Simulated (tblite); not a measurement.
Species: CH7F3O2SSi3.
Numbering: `[O:1]=[S:2](=[O:3])([SiH2:4][SiH2:5][SiH3:6])[C:7]([F:8])([F:9])[F:10]` (hydrogens: H11, H12 on Si4; H13, H14 on Si5; H15, H16, H17 on Si6)

Computed with GFN2-xTB (tblite), gas phase: L-BFGS steps from a force-field or distance-geometry start until the largest atomic force falls under 0.01 eV/Å.

Step 92: E = -992.0161 eV
```
atom  x, y, z in Å  |  force x, y, z in eV/Å
O1     -2.4832   -1.7266    0.8969   -0.301  -0.183   0.041
S2     -1.4812   -0.7670    0.5361    0.347   0.321  -0.166
O3     -0.5543   -0.3864    1.6020    0.096   0.166   0.049
Si4     0.0396   -1.3457   -0.9585   -0.027   0.002  -0.017
Si5     1.8291   -1.0036    0.4817    0.065   0.064   0.018
Si6     2.1371    1.2786    0.9465    0.085  -0.098  -0.059
C7     -2.4042    0.8787    0.1908   -0.007  -0.083   0.047
F8     -1.5086    1.8027   -0.2009    0.098  -0.104   0.046
F9     -3.0706    1.3522    1.2280   -0.008   0.009   0.096
F10    -3.2521    0.7138   -0.8285   -0.022  -0.088  -0.061
H11    -0.2318   -0.2198   -1.8705   -0.026  -0.066  -0.013
H12    -0.7054   -2.4442   -1.5904   -0.027   0.012  -0.009
H13     2.9513   -1.4888   -0.3706    0.047  -0.039   0.004
H14     1.8957   -1.9436    1.6090   -0.166  -0.017  -0.033
H15     1.4861    2.0498   -0.1117   -0.106   0.095   0.031
H16     1.7696    1.7269    2.2823   -0.089  -0.016  -0.002
H17     3.5757    1.5351    0.7977    0.041   0.022   0.027
```

Step 93: E = -992.0217 eV
```
atom  x, y, z in Å  |  force x, y, z in eV/Å
O1     -2.4819   -1.7273    0.9229    0.079   0.169  -0.098
S2     -1.4732   -0.7695    0.5388    0.010  -0.022   0.055
O3     -0.5319   -0.3854    1.5939    0.018   0.141  -0.017
Si4     0.0356   -1.3470   -0.9677    0.001  -0.004  -0.029
Si5     1.8199   -1.0015    0.4838    0.049   0.044  -0.020
Si6     2.1270    1.2753    0.9498    0.062  -0.032  -0.049
C7     -2.3941    0.8744    0.1901    0.023  -0.073   0.075
F8     -1.4949    1.7911   -0.2101    0.096  -0.089   0.052
F9     -3.0550    1.3595    1.2268   -0.014  -0.016   0.009
F10    -3.2372    0.7002   -0.8317   -0.050  -0.065  -0.006
H11    -0.2399   -0.2102   -1.8662   -0.024  -0.084  -0.014
H12    -0.7149   -2.4393   -1.6073   -0.018   0.035   0.006
H13     2.9492   -1.4734   -0.3690    0.036  -0.057   0.018
H14     1.8797   -1.9432    1.6084   -0.153  -0.035  -0.032
H15     1.4764    2.0491   -0.1091   -0.082   0.081   0.048
H16     1.7610    1.7375    2.2825   -0.083  -0.032  -0.019
H17     3.5672    1.5217    0.8038    0.051   0.037   0.021
```

Q: Estimate the geometry and energy of step 94. (The exact step hangs on the optimiser's Hessian estimate; all steps are aligned on step 93, rigid shifts and turns removed.)

A: E = -992.0286 eV, largest force 0.249 eV/Å
```
atom  x, y, z in Å  |  force x, y, z in eV/Å
O1     -2.4795   -1.7219    0.9432    0.131   0.188  -0.098
S2     -1.4659   -0.7731    0.5468    0.005  -0.038   0.077
O3     -0.5150   -0.3820    1.5926   -0.028   0.104  -0.042
Si4     0.0317   -1.3426   -0.9753    0.015   0.020  -0.027
Si5     1.8125   -0.9985    0.4817    0.067   0.015  -0.022
Si6     2.1211    1.2744    0.9524    0.040   0.005  -0.041
C7     -2.3807    0.8693    0.1910    0.010  -0.072   0.094
F8     -1.4762    1.7777   -0.2157    0.063  -0.082   0.036
F9     -3.0436    1.3678    1.2203    0.000  -0.016   0.007
F10    -3.2238    0.6830   -0.8286   -0.036  -0.037  -0.025
H11    -0.2513   -0.2034   -1.8693   -0.022  -0.086  -0.001
H12    -0.7157   -2.4303   -1.6240   -0.037   0.016   0.013
H13     2.9432   -1.4792   -0.3669    0.027  -0.048   0.026
H14     1.8621   -1.9409    1.6061   -0.147  -0.039  -0.033
H15     1.4659    2.0462   -0.1062   -0.070   0.080   0.053
H16     1.7479    1.7385    2.2841   -0.068  -0.044  -0.040
H17     3.5602    1.5271    0.8075    0.050   0.034   0.023
```

The energy changes by -0.0070 eV. The first-order estimate −F·Δx gives -0.0081 eV and the mean of the old and new forces, exact on a quadratic surface, -0.0070 eV. The step makes an angle of 73° with the force vector and moves no atom by more than 0.024 Å.

The cost below is that of the whole relaxation. The run took 3.8 s of wall time on one thread of an Arm Neoverse N1, no GPU (shared host).
